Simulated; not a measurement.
Values are calculated unless marked as measured or tabulated.
Q: All-electron atom: Cf3+ in [Rn] 5f9. Level of theory: scalar-relativistic Kohn-Sham, exchange-only PBE, spin-polarised, spherical densities, finite nucleus; open shells are filled with parallel spins first (spin-orbit coupling, left out, can overturn this in heavy ions); Fermi nuclear charge, rms radius 5.84 fm (estimated from 0.836 A^(1/3) + 0.57 fm) (a radial shooting solver on a logarithmic mesh with Libxc functionals). Some entries of the table are withheld. Estimate them.

| orbital | occ. | eigenvalue (eV) | <r> (bohr) |
|---|---|---|---|
| 1s down | 1 | -135516.2 | 0.01240 |
| 1s up | 1 | -135516.2 | 0.01240 |
| 2s up | 1 | -25996.59 | 0.05199 |
| 2s down | 1 | -25996.57 | 0.05199 |
| 2p up | 3 | -21096.94 | 0.04935 |
| 2p down | 3 | -21096.92 | 0.04935 |
| 3s up | 1 | -6715.957 | 0.1343 |
| 3s down | 1 | -6715.273 | 0.1343 |
| 3p up | 3 | -5375.415 | 0.1401 |
| 3p down | 3 | -5374.689 | 0.1400 |
| 3d up | 5 | -4321.430 | 0.1278 |
| 3d down | 5 | -4320.860 | 0.1278 |
| 4s up | 1 | -1792.934 | 0.2889 |
| 4s down | 1 | -1792.494 | 0.2890 |
| 4p up | 3 | -1356.025 | 0.3140 |
| 4p down | 3 | -1355.659 | 0.3140 |
| 4d up | 5 | -954.8277 | 0.3247 |
| 4d down | 5 | -954.4156 | 0.3247 |
| 4f up | 7 | -544.0200 | 0.3157 |
| 4f down | 7 | -543.3570 | 0.3156 |
| 5s up | 1 | -430.9259 | 0.5898 |
| 5s down | 1 | -428.7153 | 0.5886 |
| 5p up | 3 | -291.9912 | 0.6674 |
| 5p down | 3 | -289.1388 | 0.6658 |
| 5d up | 5 | -156.2862 | 0.7724 |
| 5d down | 5 | -152.9186 | 0.7707 |
| 6s up | 1 | -84.5292 | 1.284 |
| 6s down | 1 | -81.4578 | 1.295 |
| 6p up | 3 | -51.1040 | 1.593 |
| 6p down | 3 | -48.9047 | 1.619 |
| 5f up | 7 | (1) | 1.119 |
| 5f down | 2 | (2) | 1.144 |

A: 
(1) 5f up eigenvalue (eV): -32.9154
(2) 5f down eigenvalue (eV): -29.6035

The calculation behind this took 0.44 s of wall time on one thread (processor not recorded).
